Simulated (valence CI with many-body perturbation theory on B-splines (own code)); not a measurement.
# At XLVI: magnetic and hyperfine properties of the levels

Computed by valence CI with perturbative core correlation (CI+MBPT): four valence electrons over a frozen Dirac-Fock core [Kr], radial functions for each j: 7 s, 7 p, 8 d, 6 f, 4 g, 1 h, with the one-electron correlation potential Σ1 (screened to all orders), the two-electron term Σ2, the three-electron term Σ3, Breit, model QED; selected single and double excitations, second order for the rest, scaled by the run's own slope (own B-spline code, finite nucleus).

The last digits are not significant, and no measured levels were compared; by estimate large intervals hold to a few tenths of a per cent, small ones and those within an open d or f shell to about a per cent. Excitations out of the core, of the other parity, are not computed and may begin above about 160 eV (a cautious bound); beyond it only levels of the ground parity were kept, without lifetimes.

A/g_I is the dipole constant over the nuclear g factor μ/I (μ in nuclear magnetons, uniformly magnetised nucleus), B/Q the quadrupole constant per barn. Both hold the static response of the core; the bare values leave it out. Large factors of s and p1/2 electrons are usually good to 5 to 10 %; those of open d and f shells near neutrality can be off by tens of per cent, and small factors of p3/2, d and f electrons come from cancelling terms and can be off by a factor of two or in sign, in half-filled shells by more. B is blank for J = 1/2, where it vanishes, and for nearly pure S terms. Energies count from the lowest level. Levels with J = 0 are left out.

Levels are named by their leading jj configuration (3d3/2^4 stands for four electrons in 3d with j = 3/2), which in mixed levels can hold well under half, so a name can repeat and another be missing. Letters in brackets count levels of one name in rising energy.

```csv
Level,E (eV),g,A/g_I (MHz),A/g_I bare,B/Q (MHz/b),B/Q bare
(4d3/2^3 4d5/2) J=1,33.90,1.495,-4880,-3230,8590,8250
(4d3/2^3 4d5/2) J=4,39.99,1.061,28500,28400,1910,1570
(4d3/2^3 4d5/2) J=2,41.16,1.194,18900,19300,29300,28400
(4d3/2^3 4d5/2) J=3,42.65,1.110,25500,25600,23400,22600
(4d3/2^2 4d5/2^2) J=2 [a],72.14,1.304,5750,6630,16100,15600
(4d3/2^2 4d5/2^2) J=4 [a],73.74,1.143,22500,22700,-12200,-11900
(4d3/2^2 4d5/2^2) J=3 [a],74.33,1.186,17600,18000,4280,4110
(4d3/2^2 4d5/2^2) J=5,76.52,1.084,25600,25600,24000,23100
(4d3/2^2 4d5/2^2) J=6,78.26,1.070,27400,27300,30400,29300
(4d3/2^2 4d5/2^2) J=1,78.50,1.058,30900,30800,4670,4470
(4d3/2^2 4d5/2^2) J=3 [b],80.02,1.060,29600,29500,5670,5470
(4d3/2^2 4d5/2^2) J=4 [b],80.60,1.033,29400,29200,-6560,-6230
(4d3/2^2 4d5/2^2) J=2 [b],81.20,1.073,26900,26900,13600,13100
(4d3/2^2 4d5/2^2) J=2 [c],87.10,0.974,36100,35600,-4780,-4680
(4d3/2^2 4d5/2^2) J=4 [c],89.35,1.179,19600,20000,45800,44200
(4d3/2^2 4d5/2^2) J=2 [d],95.15,1.105,26300,26400,-17200,-16500
(4d3/2 4d5/2^3) J=4 [a],112.00,1.174,18100,18400,-27500,-26600
(4d3/2 4d5/2^3) J=3 [a],112.46,1.213,13200,13700,3610,3590
(4d3/2 4d5/2^3) J=1 [a],114.81,1.026,24500,24300,11500,11000
(4d3/2 4d5/2^3) J=5,115.74,1.138,22000,22200,-17600,-17000
(4d3/2 4d5/2^3) J=6,116.27,1.085,25200,25200,35500,34500
(4d3/2 4d5/2^3) J=2 [a],119.29,1.061,28800,28700,22400,21600
(4d3/2 4d5/2^3) J=3 [b],120.28,1.087,25400,25400,5630,5600
(4d3/2 4d5/2^3) J=1 [b],126.85,1.399,4570,5820,-19500,-18800
(4d3/2 4d5/2^3) J=3 [c],127.03,1.058,27700,27600,37700,36400
(4d3/2 4d5/2^3) J=4 [b],127.60,1.051,28000,27900,35000,33900
(4d3/2 4d5/2^3) J=2 [b],129.01,1.117,23800,23900,-49200,-47500
(4d5/2^4) J=4,154.95,1.168,18000,18300,-31800,-30700
(4d5/2^4) J=2,159.34,1.124,18800,19000,23300,22500
```

Cost: the run behind this needed 89 s of wall time on one thread of Intel Xeon at 2.3 GHz. The host was shared, so the time is rough.
